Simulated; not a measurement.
Harmonic frequencies (cm⁻¹) at PBE0-D4/def2-TZVP from the program: 117, 158, 202, 218, 247, 292, 352, 465, 651, 725, 866, 868, 897, 975, 1149, 1272, 1436, 2271, 2670, 2712, 3677.

Each molecule was computed in one conformer, which needn't be the lowest.

Problem. Which molecule is it?
A. `B[NH][Al]([F])[SH]`
B. `O[Si](O)(F)[SeH]`
C. `[OH][GaH][CH]=S`
D. `[SeH][SiH]1BC1`

Solution. A.

Wall-clock times of runs on species here: PBE0-D4/def2-TZVP vibrational analysis (4 runs), 66 s to 2.4 min each. They ran on 2 to 4 threads of Arm Neoverse V1 or Intel Xeon Platinum 8488C (where recorded). Some shared hosts; development build.
